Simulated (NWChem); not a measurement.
```json
[
 {"": "A", "SMILES": "[OH][Al]([OH])[SiH3]", "formula": "AlSiH5O2", "geometry optimised at": "PBE0/def2-SVP"},
 {"": "B", "SMILES": "[AsH3]", "formula": "AsH3", "geometry optimised at": "PBE0/def2-SVP"},
 {"": "C", "SMILES": "[Sb]#[Sb]", "formula": "Sb2", "geometry optimised at": "PBE0/def2-SVP"},
 {"": "D", "SMILES": "OB(O)[SiH3]", "formula": "BSiH5O2", "geometry optimised at": "PBE0/def2-SVP"}
]
```

Problem. Rank by static isotropic polarisability, lowest first, as NWChem gives it at PBE/def2-SVPD; def2 core potentials past Kr. Flexible species stand in one conformer each, which need not be the lowest.

Solution. B (35.4 bohr³), D (57.4 bohr³), A (69.6 bohr³), C (91.4 bohr³)
